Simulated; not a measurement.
Reactions of `O=C[TeH]`.

Gas-phase electronic energies from the program, PBE0-D4/def2-TZVP geometries. CCSD(T)/CBS is the MP2 limit (def2-TZVPP, def2-QZVPP) plus CCSD(T) − MP2 in def2-TZVPP, frozen cores. This one scheme is used for every species. def2 core potentials past Kr. For Se, Te outer-core shells are correlated without core-valence functions, which leaves a few kJ/mol of doubt a bond. Scalar relativity is left out up to krypton. One conformer a species, not always the lowest.

(1) Order these by ΔE at CCSD(T)/CBS, lowest first. (Estimate.)
A. `O=C[TeH]` + `N=C[SiH3]` → `N=C([SiH3])[TeH]` + `C=O`
B. `O=C[TeH]` + `[SiH3]C([SiH3])BCl` → `[SiH3]C([SiH3])[TeH]` + `O=CBCl`
C. `O=C[TeH]` + CH₃NH₂ → `CNC=O` + H₂Te
D. `O=C[TeH]` + `C=C(F)[SeH]` → `F/C([SeH])=C\[TeH]` + `C=O`
E. `O=C[TeH]` + `N[SiH3]` → `N[SiH2][TeH]` + `C=O`

Largest T1 diagnostic: 0.016, for `O=C[TeH]`.

Answers

(1) E (-0.74 eV), C (-0.63 eV), A (+0.06 eV), D (+0.27 eV), B (+0.67 eV).

Wall times of runs on species here: PBE0-D4/def2-TZVP vibrational analysis (11 runs), 1.5 s to 1.9 min each. They ran on 2 to 4 threads of various Arm Neoverse and Intel Xeon processors (where recorded). Some shared hosts; development build.
